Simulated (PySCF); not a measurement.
C2H7AlCl2O (SMILES COC.[Cl][AlH][Cl]), singlet, at a GFN2-xTB geometry (such geometries of metal compounds can be far from the true shape), atoms displaced at random by about 0.03 Å a coordinate.

PySCF was given this input:
```python
from pyscf import gto, scf, dft

mol = gto.M(
    atom='''
Al    0.06749268   -0.83377741    0.06333944
H     1.07089682   -1.73627698   -0.63249471
Cl    0.29815034   -0.51490709    2.04503850
Cl   -1.82566143   -0.85038657   -0.76986195
C     2.02819810    1.02568144   -1.25424711
O     0.75639525    0.91809833   -0.69616777
C    -0.00297937    2.11864460   -0.51505408
H     2.63321825    1.73075267   -0.68377039
H     2.44316941    0.12447388   -1.34017037
H     1.94598247    1.47636722   -2.31851350
H    -0.14028441    2.56898749   -1.48536622
H     0.63513928    2.76743176    0.14030360
H    -0.89928650    1.90745166   -0.03956332
''',
    basis='sto-3g',
    verbose=4,
)

mf = dft.RKS(mol)
mf.xc = 'pbe'
mf.kernel()
g = mf.nuc_grad_method()
grad = g.kernel()
```

Q: What nuclear repulsion energy does PBE/STO-3G, gradient (PySCF) give?

A: 451.0504 Eh

Q: Predict the HOMO energy from PBE/STO-3G, gradient.

A: -4.17 eV

Q: What number of basis functions does PBE/STO-3G, gradient give?

A: 49

Q: What Mulliken (on the basis functions themselves) charges in atom order does PBE/STO-3G, gradient give?

A: Al1 0.91, H2 -0.22, Cl3 -0.45, Cl4 -0.46, C5 -0.15, O6 -0.19, C7 -0.15, H8 0.11, H9 0.14, H10 0.10, H11 0.12, H12 0.11, H13 0.14
